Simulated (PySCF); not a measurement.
## Simulated absorption spectrum

C6H9F2 (charge +1).
InChI=1S/C6H9F2/c1-3-5(2)6(8)4-7/h4H,3H2,1-2H3/q+1/b6-4-

The calculation used TDDFT wB97X-D/def2-SVPD, vertical, gas phase, core orbitals frozen in the response in PySCF 2.14.0, density-fitted response routines. One conformer (not necessarily the lowest) at the GFN2-xTB geometry, without solvent, vibrations or thermal averaging. Torsions of this conformer, `[CH3:1][CH2:2][C+:3]([CH3:4])/[C:5]([F:6])=[CH:7]/[F:8]`: C1–C2–C3–C4 -83°, C2–C3–C5–F6 -177°.

Computed states:

```json
{"state": "S1", "E (eV)": "4.50", "f": "0.315"}
{"state": "S2", "E (eV)": "5.16", "f": "0.018"}
{"state": "S3", "E (eV)": "5.49", "f": "0.0090"}
{"state": "S4", "E (eV)": "6.06", "f": "0.025"}
{"state": "S5", "E (eV)": "6.33", "f": "0.060"}
{"state": "S6", "E (eV)": "6.76", "f": "0.071"}
{"state": "S7", "E (eV)": "7.19", "f": "0.0054"}
{"state": "S8", "E (eV)": "7.21", "f": "0.036"}
```

Broadening: Gaussians 0.3 eV wide at half height, area fixed by f = 4.319×10⁻⁹ ∫ε dν̃. The width is an assumption, not a result. The curve ends short of the highest state used, and states not computed would add to its high-energy end.

Question: What does the envelope look like, and where are its maxima?

Answer: 
(E (eV), ε (L mol⁻¹ cm⁻¹)): (4.05, 63), (4.12, 368), (4.19, 1599), (4.27, 5917), (4.34, 13456), (4.41, 22628), (4.48, 28134), (4.56, 24933), (4.63, 16234), (4.70, 7818), (4.78, 2363), (4.85, 682), (4.92, 405), (5.00, 782), (5.07, 1298), (5.14, 1625), (5.22, 1508), (5.29, 1163), (5.36, 929), (5.44, 883), (5.51, 829), (5.58, 632), (5.66, 342), (5.73, 209), (5.80, 312), (5.88, 828), (5.95, 1598), (6.02, 2429), (6.09, 3148), (6.17, 4078), (6.24, 5105), (6.31, 5705), (6.39, 4991), (6.46, 3588), (6.53, 2788), (6.61, 3641)

Maxima: 276 nm (4.49 eV), ε about 28000, made up of S1 (100%); 240 nm (5.16 eV), ε about 1600, made up of S2 (98%); 196 nm (6.31 eV), ε about 5700, made up of S5 (94%) (ε in L mol⁻¹ cm⁻¹; maxima over ε = 5, shares over 10%). At its high-energy end, 6.61 eV, the curve is still rising (ε about 3600, from S5 and S6).

Question: On this curve, what absorbance would a 10⁻⁴ mol/L sample give at 222 nm over a 1 cm path?

Answer: 222 nm is 5.585 eV, where ε is about 610 L mol⁻¹ cm⁻¹, so A = ε c l ≈ 0.061 (Beer–Lambert, with the gas-phase spectrum and the assumed width).

Question: What would ε be at 4.49 eV, the highest of these maxima, with half the width (0.15 eV)?

Answer: About 56500 L mol⁻¹ cm⁻¹ against 28300, a factor of about 1.99; a lone state at its own centre would give exactly 2.

Cost: the TDDFT wB97X-D/def2-SVPD run behind this (17 atoms in its input) took 66 s on one thread (processor not recorded).
